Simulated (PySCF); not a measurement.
PySCF input (TPSSh/def2-TZVPD):

```python
from pyscf import gto, scf, dft

mol = gto.M(
    atom='''
    In   -0.00000000   -0.00000000   -1.59217154
    I     0.00000000    0.00000000    1.47200765
    ''',
    basis='def2-tzvpd',
    ecp='def2-tzvp',
    charge=-1,
    spin=1,
    symmetry='C2v',
    verbose=4,
)

mf = dft.UKS(mol, xc='tpssh').density_fit(auxbasis='def2-universal-jkfit')
mf.grids.level = 3
mf.conv_tol = 1e-9
mf.max_cycle = 100
mf.max_memory = 1500
mf.kernel()
if not mf.converged:
    mf = mf.newton()
    mf.kernel(mf.make_rdm1())
mf.analyze()
```

Part of the output, from the end of the SCF to partway through the alpha orbital energies:

```
Extra cycle  E= -487.7863155072  delta_E= -1.36e-12  |g|= 2.24e-06  |ddm|= 9.07e-06
converged SCF energy = -487.7863155072  <S^2> = 0.75317862  2S+1 = 2.0031761
**** SCF Summaries ****
Total Energy =                        -487.786315507199674
Nuclear Repulsion Energy =              90.666380295141948
One-electron Energy =                -1042.988992772360007
Two-electron Energy =                  464.536296970018384
Two-electron Coulomb Energy =          503.455174803183809
DFT Exchange-Correlation Energy =      -38.918877833165411
HOMO-LUMO gap [eV] =                     0.864081475019392
Wave-function symmetry = B1
alpha occupancy for each irrep:     A1   A2   B1   B2
                                    11    2    6    5
beta  occupancy for each irrep:     A1   A2   B1   B2
                                    11    2    5    5
**** MO energy ****
alpha MO #1 (A1 #1), energy= -6.55111609450422 occ= 1
alpha MO #2 (A1 #2), energy= -4.58227478853058 occ= 1
alpha MO #3 (B2 #1), energy= -4.58026144372317 occ= 1
alpha MO #4 (B1 #1), energy= -4.57951630832283 occ= 1
alpha MO #5 (A1 #3), energy= -4.41864894573582 occ= 1
alpha MO #6 (B2 #2), energy= -2.8358074687682 occ= 1
alpha MO #7 (A1 #4), energy= -2.83165922385331 occ= 1
alpha MO #8 (B1 #2), energy= -2.82873930770508 occ= 1
alpha MO #9 (A1 #5), energy= -1.65594590519036 occ= 1
alpha MO #10 (B2 #3), energy= -1.65542652071972 occ= 1
alpha MO #11 (B1 #3), energy= -1.65480113245246 occ= 1
alpha MO #12 (A2 #1), energy= -1.65306454882761 occ= 1
alpha MO #13 (A1 #6), energy= -1.65301572491397 occ= 1
alpha MO #14 (A1 #7), energy= -0.544720823525465 occ= 1
alpha MO #15 (B2 #4), energy= -0.543299097854907 occ= 1
alpha MO #16 (A2 #2), energy= -0.540907383910761 occ= 1
alpha MO #17 (A1 #8), energy= -0.53747518521021 occ= 1
alpha MO #18 (B1 #4), energy= -0.537059566207174 occ= 1
alpha MO #19 (A1 #9), energy= -0.456763757978976 occ= 1
alpha MO #20 (A1 #10), energy= -0.170524308212115 occ= 1
alpha MO #21 (B2 #5), energy= -0.073623129700688 occ= 1
alpha MO #22 (B1 #5), energy= -0.0727215537686972 occ= 1
alpha MO #23 (A1 #11), energy= -0.0686864004991614 occ= 1
alpha MO #24 (B1 #6), energy= 0.0406677302184004 occ= 1
alpha MO #25 (B2 #6), energy= 0.0724221389936206 occ= 0
alpha MO #26 (A1 #12), energy= 0.0996529605661021 occ= 0
alpha MO #27 (A1 #13), energy= 0.106674105508471 occ= 0
alpha MO #28 (B2 #7), energy= 0.131395220513602 occ= 0
alpha MO #29 (B1 #7), energy= 0.131759176837054 occ= 0
alpha MO #30 (A1 #14), energy= 0.13641582257783 occ= 0
alpha MO #31 (A2 #3), energy= 0.157875172540226 occ= 0
alpha MO #32 (A1 #15), energy= 0.160348358879675 occ= 0
alpha MO #33 (B1 #8), energy= 0.165806055557361 occ= 0
alpha MO #34 (B2 #8), energy= 0.172153496594516 occ= 0
alpha MO #35 (A1 #16), energy= 0.182027838944783 occ= 0
alpha MO #36 (A1 #17), energy= 0.205385927809904 occ= 0
alpha MO #37 (B1 #9), energy= 0.222534082833914 occ= 0
alpha MO #38 (B2 #9), energy= 0.225058991533146 occ= 0
alpha MO #39 (A1 #18), energy= 0.251464076026453 occ= 0
alpha MO #40 (A2 #4), energy= 0.25163683338299 occ= 0
alpha MO #41 (A1 #19), energy= 0.25645253349 occ= 0
alpha MO #42 (B1 #10), energy= 0.27790420375765 occ= 0
alpha MO #43 (B2 #10), energy= 0.278298567100434 occ= 0
alpha MO #44 (A1 #20), energy= 0.318767323666832 occ= 0
alpha MO #45 (A2 #5), energy= 0.363045746634944 occ= 0
alpha MO #46 (A1 #21), energy= 0.364950000848256 occ= 0
alpha MO #47 (A1 #22), energy= 0.378045580005235 occ= 0
alpha MO #48 (B1 #11), energy= 0.383366809076866 occ= 0
alpha MO #49 (B2 #11), energy= 0.387555800370584 occ= 0
alpha MO #50 (B2 #12), energy= 0.432434469705507 occ= 0
alpha MO #51 (B1 #12), energy= 0.433630392656748 occ= 0
alpha MO #52 (A1 #23), energy= 0.45104536289117 occ= 0
alpha MO #53 (A1 #24), energy= 0.491198997507702 occ= 0
alpha MO #54 (A2 #6), energy= 0.526052454234185 occ= 0
alpha MO #55 (A1 #25), energy= 0.526123636153891 occ= 0
alpha MO #56 (B2 #13), energy= 0.551642186642253 occ= 0
alpha MO #57 (B1 #13), energy= 0.551979534557051 occ= 0
alpha MO #58 (A1 #26), energy= 0.624999335785789 occ= 0
alpha MO #59 (B2 #14), energy= 0.691656698813894 occ= 0
alpha MO #60 (B1 #14), energy= 0.692848124059977 occ= 0
alpha MO #61 (A1 #27), energy= 0.753612687018714 occ= 0
alpha MO #62 (A1 #28), energy= 0.809723782372544 occ= 0
alpha MO #63 (B1 #15), energy= 0.861251212424495 occ= 0
alpha MO #64 (A2 #7), energy= 0.862237272180118 occ= 0
alpha MO #65 (B2 #15), energy= 0.862510290992616 occ= 0
alpha MO #66 (A1 #29), energy= 0.864621005357664 occ= 0
alpha MO #67 (B2 #16), energy= 0.873667132737959 occ= 0
alpha MO #68 (B1 #16), energy= 0.876722234946035 occ= 0
alpha MO #69 (A1 #30), energy= 0.987380147043339 occ= 0
alpha MO #70 (B1 #17), energy= 1.05596506563344 occ= 0
alpha MO #71 (B2 #17), energy= 1.05596555157047 occ= 0
alpha MO #72 (A2 #8), energy= 1.06109200659014 occ= 0
alpha MO #73 (A1 #31), energy= 1.06123396074358 occ= 0
alpha MO #74 (B2 #18), energy= 1.1385216952082 occ= 0
alpha MO #75 (B1 #18), energy= 1.14044204809016 occ= 0
alpha MO #76 (A2 #9), energy= 1.18380362315064 occ= 0
alpha MO #77 (A1 #32), energy= 1.18587864877985 occ= 0
alpha MO #78 (B2 #19), energy= 1.21144761395975 occ= 0
alpha MO #79 (B1 #19), energy= 1.21520773619868 occ= 0
alpha MO #80 (A1 #33), energy= 1.21913099474468 occ= 0
alpha MO #81 (A1 #34), energy= 1.2730742316107 occ= 0
alpha MO #82 (B2 #20), energy= 1.40084591158705 occ= 0
alpha MO #83 (B1 #20), energy= 1.40279589266647 occ= 0
alpha MO #84 (A1 #35), energy= 1.58612433824193 occ= 0
alpha MO #85 (A2 #10), energy= 1.68055785896124 occ= 0
alpha MO #86 (A1 #36), energy= 1.68055960434096 occ= 0
alpha MO #87 (B2 #21), energy= 1.73568869933 occ= 0
alpha MO #88 (B1 #21), energy= 1.73713973365891 occ= 0
alpha MO #89 (A1 #37), energy= 1.80268609172679 occ= 0
alpha MO #90 (B1 #22), energy= 2.33909689263468 occ= 0
alpha MO #91 (B2 #22), energy= 2.33940267170525 occ= 0
alpha MO #92 (A2 #11), energy= 2.34403909622869 occ= 0
alpha MO #93 (A1 #38), energy= 2.34453138890069 occ= 0
alpha MO #94 (B2 #23), energy= 2.38602671524783 occ= 0
alpha MO #95 (B1 #23), energy= 2.39506810583308 occ= 0
alpha MO #96 (A1 #39), energy= 2.52348157995269 occ= 0
alpha MO #97 (A1 #40), energy= 2.84850251390684 occ= 0
alpha MO #98 (B2 #24), energy= 3.23003004456177 occ= 0
alpha MO #99 (B1 #24), energy= 3.2300306382874 occ= 0
alpha MO #100 (A2 #12), energy= 3.23125153232764 occ= 0
alpha MO #101 (A1 #41), energy= 3.23130654356056 occ= 0
alpha MO #102 (B2 #25), energy= 3.266252717056 occ= 0
```
